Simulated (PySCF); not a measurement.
One formula, C5H5NO2Si, several structures.

PySCF, CAM-B3LYP/def2-SVPD, density fitting, gas phase; each molecule at its own GFN2-xTB geometry, one conformer. Singlet excitations by full TDDFT with frozen cores and triplets by Tamm–Dancoff TDDFT. 

Torsions of the conformers computed, which needn't be the lowest (atom-mapped SMILES):
- `[CH:1]#[C:2][Si@H:3]([OH:4])[c:5]1[cH:6][cH:7][n:8][o:9]1`: C2–Si3–C5–C6 -67°, H–O4–Si3–C2 -75°
- `[N:1]#[C:2][c:3]1[cH:4][cH:5][c:6]([O:7][SiH3:8])[o:9]1`: C5–C6–O7–Si8 -179°
- `[N:1]#[C:2]/[CH:3]=[CH:4]\[C:5](=[O:6])[SiH2:7][CH:8]=[O:9]`: C3–C4–C5–O6 -38°, C4–C5–Si7–C8 64°, C5–Si7–C8–O9 -60°
- `[CH:1]#[C:2][C@@H:3]([C:4]#[N:5])[C:6](=[O:7])[O:8][SiH3:9]`: C2–C3–C6–O7 112°, C3–C6–O8–Si9 -179°
- `[N:1]#[C:2][Si@H:3]1[CH:4]=[C:5]([O:6][CH:7]=[O:8])[CH2:9]1`: C4–C5–O6–C7 -3°, C5–O6–C7–O8 -1°
- `[N:1]#[C:2][SiH2:3][C:4]1=[CH:5][CH2:6][O:7][C:8]1=[O:9]`: C2–Si3–C4–C5 0°
- `[CH:1]#[C:2]/[CH:3]=[C:4](/[C:5]#[N:6])[O:7][SiH2:8][OH:9]`: C3–C4–O7–Si8 0°, C4–O7–Si8–O9 179°, H–O9–Si8–O7 180°
- `[CH:1]#[C:2]/[CH:3]=[C:4](\[C:5]#[N:6])[O:7][SiH2:8][OH:9]`: C3–C4–O7–Si8 -177°, C4–O7–Si8–O9 -176°, H–O9–Si8–O7 -40°
- `[N:1]#[C:2]/[CH:3]=[CH:4]/[C:5](=[O:6])[SiH2:7][CH:8]=[O:9]`: C3–C4–C5–O6 -20°, C4–C5–Si7–C8 58°, C5–Si7–C8–O9 -59°
- `[CH:1]#[C:2][c:3]1[n:4][cH:5][c:6]([O:7][SiH3:8])[o:9]1`: C5–C6–O7–Si8 180°

The conformers of `N#C[C@H]1CC(=O)[SiH2]C1=O` aren't listed.

Reference: `C#C[Si@H](O)c1ccno1`, with HOMO energy -9.13 eV, LUMO energy 0.10 eV, lowest singlet excitation 5.91 eV, lowest triplet excitation 4.10 eV and mean polarisability 89.8 au.

Changes against it:

```
                  molecule  Δ electronic energy (kcal/mol)  Δ HOMO energy (eV)  Δ LUMO energy (eV)  Δ lowest singlet excitation (eV)  Δ lowest triplet excitation (eV)  Δ mean polarisability (au)
    N#C/C=C\C(=O)[SiH2]C=O                           +14.5               +0.31               -2.08                             -3.07                             -1.81                        +7.8
C#C[C@@H](C#N)C(=O)O[SiH3]                            -3.1               -0.82               +0.05                             -0.19                             +1.07                        -2.1
      c1cc2c(cn1)O[SiH2]O2                           -82.1               +1.00               +0.41                             -0.53                             +0.06                        -2.6
     N#C[Si@H]1C=C(OC=O)C1                           -17.0               -0.24               -0.26                             -0.38                             +0.20                        +0.9
       N#C[SiH2]C1=CCOC1=O                           -37.9               -0.89               -0.99                             -0.78                             -0.05                        -1.4
     C#C/C=C(/C#N)O[SiH2]O                           -18.4               +0.64               -1.17                             -1.04                             -1.26                        +6.8
     C#C/C=C(\C#N)O[SiH2]O                           -18.8               +0.76               -1.17                             -1.14                             -1.38                        +8.0
    N#C/C=C/C(=O)[SiH2]C=O                           +11.3               +0.20               -2.37                             -3.13                             -1.85                       +10.6
       C#Cc1ncc(O[SiH3])o1                            -0.2               +1.45               -0.12                             -0.98                             -0.86                        +9.0
```

Rows whose labels were lost:

```csv
row,Δ electronic energy (kcal/mol),Δ HOMO energy (eV),Δ LUMO energy (eV),Δ lowest singlet excitation (eV),Δ lowest triplet excitation (eV),Δ mean polarisability (au)
P,-86.1,+1.29,+0.30,-0.80,-0.17,-1.9
Q,-32.1,+1.19,-0.23,-0.81,-0.82,+5.5
R,-7.4,+0.46,-1.73,-2.97,-1.69,-2.2
```

Which row belongs to which of `c1cnc2c(c1)O[SiH2]O2`, `N#Cc1ccc(O[SiH3])o1` and `N#C[C@H]1CC(=O)[SiH2]C1=O`?

P = `c1cnc2c(c1)O[SiH2]O2`, Q = `N#Cc1ccc(O[SiH3])o1` and R = `N#C[C@H]1CC(=O)[SiH2]C1=O`. P and Q are told apart most clearly by the electronic energy (-86.1 against -32.1 kcal/mol); P and R are told apart most clearly by the electronic energy (-86.1 against -7.4 kcal/mol); Q and R are told apart most clearly by the electronic energy (-32.1 against -7.4 kcal/mol); P comes close to the labelled row of `c1cc2c(cn1)O[SiH2]O2` in every column.

Which row has the smallest HOMO–LUMO gap and which the largest, and does the HOMO or the LUMO shift more there?

Smallest, counted from the reference: `N#C/C=C/C(=O)[SiH2]C=O`, -2.57 eV (HOMO +0.20, LUMO -2.37), the larger shift being that of the LUMO. Largest: `C#C[C@@H](C#N)C(=O)O[SiH3]`, +0.87 eV (HOMO -0.82, LUMO +0.05), the larger shift being that of the HOMO.

Fit a straight line for the change of the mean polarisability against that of the lowest triplet excitation over the labelled rows, and test it on P, Q and R.

Over the 9 labelled rows the slope is -4.72 au/eV, the intercept +1.0 au, r = -0.90 and the standard error 2.5 au. P: predicted +1.8, computed -1.9 au; Q: predicted +4.9, computed +5.5 au; R: predicted +9.0, computed -2.2 au. The mean miss is 5.2 au, against 4.6 au for guessing the labelled rows' mean: the line is of no use for them.

Cost: 13 timed runs behind this (TDDFT CAM-B3LYP/def2-SVPD; inputs of 14 atoms) took 35 s to 3.6 min of wall time each (median 59 s), on one thread of various Arm Neoverse and Intel Xeon processors. The hosts were shared with other jobs.
